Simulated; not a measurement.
Ideal-gas functions of AlClFH3Si (`[F][AlH][SiH2]Cl`) at 400 K and 1 bar, from a frequency run at PBE0-D4/def2-TZVP.

Molar mass 112.54 g/mol, point group Cs (symmetry number 1), electronic degeneracy 1, moments of inertia 49.032, 404.344, 447.569 u Å². Harmonic wavenumbers (cm⁻¹, unscaled): 23, 84, 170, 326, 399, 489, 534, 635, 687, 787, 840, 931, 1952, 2207, 2217.

Use S(trans) = R[1.5 ln M + 2.5 ln T − 1.1517]; rotational temperatures θ = 24.2544 K / I; S(rot) = R[ln(√π/σ · √(T³/θAθBθC)) + 1.5]; for each mode x = 1.438777 ν̃/T, S = R[x/(eˣ − 1) − ln(1 − e⁻ˣ)] and H = RT x/(eˣ − 1); 1 cm⁻¹ = 0.0119627 kJ/mol; R = 8.31446 J/(mol·K).

Problem. By hand: the entropy, in J/(mol·K).

Solution. Translation 173.9. Rotation: θ = 0.4947, 0.06, 0.0542 K, giving 118.7. Vibration, mode by mode: 29.04, 18.30, 12.53, 7.45, 5.99, 4.61, 4.06, 3.05, 2.63, 1.98, 1.70, 1.31, 0.06, 0.03, 0.03, in all 92.8. Electronic 0.0. Sum 385.4 J/(mol·K).

Problem. By hand: H − E and G − E in kJ/mol, counted from the electronic energy.

Solution. Zero-point energy ½ × 12281 × 0.0119627 = 73.5; thermal vibration 17.2; translation, rotation and pV give 4 RT = 13.3. H − E = 104.0 kJ/mol, and G − E = 104.0 − 400 × 385.4/1000 = -50.2 kJ/mol.

Vibration gives 24 % of the entropy, 47.3 J/(mol·K) of it from the modes under 150 cm⁻¹: soft modes count most, and the harmonic formula is weakest for them. The sum counts one conformer and one mirror image; others add a mixing term.

Wall times of runs on this molecule (7 atoms): PBE0-D4/def2-TZVP relaxation, 40 s; PBE0-D4/def2-TZVP vibrational analysis, 58 s. They ran on 2 threads of Intel Xeon 6975P-C. The hosts were shared with other jobs. The program was a development build.
